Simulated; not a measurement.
The cluster Ti₂C₂, relaxed as a singlet with RKS PBE0-D4/def2-SVP, starting from the GFN1-xTB geometry. Force threshold 0.02 eV/Å.

The restricted singlet is unstable towards broken spin symmetry at other levels; at PBE0-D4/def2-SVP this wasn't settled. At PBE0-D4/def2-SVP a quintet of charge 0 lies 2.40 eV below the restricted singlet, each at its own geometry. The structure comes from a short search, and lower isomers may exist.

Start:

```xyz
4

Ti   -1.1399   -0.9831   -2.3523
Ti   -0.1441   -0.1232   -0.2982
C     0.7440    1.0959    1.0502
C     0.5400    0.0105    1.6004
```

Q: Estimate the energy that the relaxation releases and the steps that it takes.

A: 0.99 eV, in 7 steps; 39 s on 2 threads of Arm Neoverse V1 on a shared host. No frequencies were taken in this run, so the end may be a saddle point.

Q: Does the start keep its bonding and symmetry?

A: By distances, no bond broke or formed. The bond that changes most is Ti1–Ti2, from 2.44 to 1.88 Å (atoms count from 1). Point group C2v at the start, C2v at the end, both within 0.05 Å.

Q: Predict the relaxed structure.

A: 
```xyz
4

Ti   -0.966   -0.833   -1.994
Ti   -0.199   -0.172   -0.412
C     0.689    1.066    0.917
C     0.477   -0.061    1.489
```
Bond lengths (bridged metal pairs left out): 2 × C–Ti 2.02 Å; 1 × Ti–Ti 1.88 Å; 1 × C–C 1.28 Å.
